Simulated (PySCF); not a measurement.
Magnetic shielding above rings: a mixed set.

NICS = −σ at a ghost point: NICS(0) at the centroid of the ring atoms, NICS(1) 1 Å to either side along the normal of their mean plane, zz for the tensor component along that normal. Level: GIAO PBE0/pcSseg-1 (PySCF, non-relativistic, gas phase) on the GFN2-xTB geometries, one conformer each. Atom numbers follow the mapped SMILES.

**Question.** Order these rings by mean NICS(1)zz, lowest (most negative) first (ppm).
A. ring C2–C3–N4–C5–C6–P7 in `[Cl:1][c:2]1[cH:3][n:4][cH:5][cH:6][p:7]1`
B. ring Si4–O5–C6–C7–C8 in `[CH3:1][C:2]#[C:3][Si@@H:4]1[O:5][CH2:6][CH2:7][C@@H:8]1[F:9]`
C. ring Si2–C3–Si4–C9 in `[CH3:1][Si@H:2]1[CH2:3][Si@H:4]([C:5]([F:6])([F:7])[F:8])[CH2:9]1`
D. ring C4–C7–C8 in `[CH2:1]=[N:2][CH2:3][C:4]1([C:5]#[N:6])[CH2:7][CH2:8]1`
E. ring C3–C4–C6 in `[CH2:1]=[CH:2][C@@H:3]1[C:4](=[CH2:5])[C@@H:6]1[O:7][SiH2:8][F:9]`
F. ring C4–C5–N6–C7–C8 in `[N:1]#[C:2][CH2:3][C@H:4]1[CH:5]=[N:6][CH2:7][CH2:8]1`
G. ring C2–C3–N4–C5–N10–N11 in `[CH3:1][c:2]1[cH:3][n:4][c:5]([C:6]([F:7])([F:8])[F:9])[n:10][n:11]1`

**Answer.** G (-26.8), A (-24.7), D (-22.1), E (-16.7), F (-5.6), B (-3.7), C (4.0).

```json
{"SMILES": "Cc1cnc(C(F)(F)F)nn1", "ring": "6-membered ring with 3 N; formal bonds all aromatic", "NICS(0)": "-4.3", "NICS(1)": "-11.3", "NICS(1)zz": "-26.8", "HOMA": "0.97", "rms pucker (Å)": "0.00", "ring atoms with four or more neighbours": "0"}
{"SMILES": "Clc1cnccp1", "ring": "6-membered ring with N and P; formal bonds all aromatic", "NICS(0)": "-6.4", "NICS(1)": "-10.1", "NICS(1)zz": "-24.7", "HOMA": "0.92", "rms pucker (Å)": "0.00", "ring atoms with four or more neighbours": "0"}
{"SMILES": "C=NCC1(C#N)CC1", "ring": "3-membered carbocycle; formal bonds all single", "NICS(0)": "-43.4", "NICS(1)": "-8.3", "NICS(1)zz": "-22.1", "HOMA": "–", "rms pucker (Å)": "0.00", "ring atoms with four or more neighbours": "3"}
{"SMILES": "C=C[C@@H]1C(=C)[C@@H]1O[SiH2]F", "ring": "3-membered carbocycle; formal bonds all single", "NICS(0)": "-25.1", "NICS(1)": "-7.1", "NICS(1)zz": "-16.7", "HOMA": "–", "rms pucker (Å)": "0.00", "ring atoms with four or more neighbours": "2"}
{"SMILES": "N#CC[C@H]1C=NCC1", "ring": "5-membered ring with N; formal bonds 1 double, 4 single", "NICS(0)": "-1.8", "NICS(1)": "-3.8", "NICS(1)zz": "-5.6", "HOMA": "–", "rms pucker (Å)": "0.02", "ring atoms with four or more neighbours": "3"}
{"SMILES": "CC#C[Si@@H]1OCC[C@@H]1F", "ring": "5-membered ring with O and Si; formal bonds all single", "NICS(0)": "-4.8", "NICS(1)": "-3.0", "NICS(1)zz": "-3.7", "HOMA": "–", "rms pucker (Å)": "0.15", "ring atoms with four or more neighbours": "4"}
{"SMILES": "C[Si@H]1C[Si@H](C(F)(F)F)C1", "ring": "4-membered ring with 2 Si; formal bonds all single", "NICS(0)": "0.1", "NICS(1)": "-1.2", "NICS(1)zz": "4.0", "HOMA": "–", "rms pucker (Å)": "0.04", "ring atoms with four or more neighbours": "4"}
```

NICS(0) gives another order. The isotropic NICS(1) gives the same order. HOMA uses Krygowski's 1993 parameters; it is left out where a ring has a four-coordinate atom, a triple bond, no multiple bond or a kind of bond without parameters. NICS(1) and NICS(1)zz are means over the two faces.

Run times: 7 timed runs behind this (PBE0/pcSseg-1 NMR shielding; inputs of 10 to 18 atoms) needed 22 s to 2.4 min of wall time each (median 81 s), on one thread of various Arm Neoverse and Intel Xeon processors (where recorded). Some machines were shared, so the times are rough.
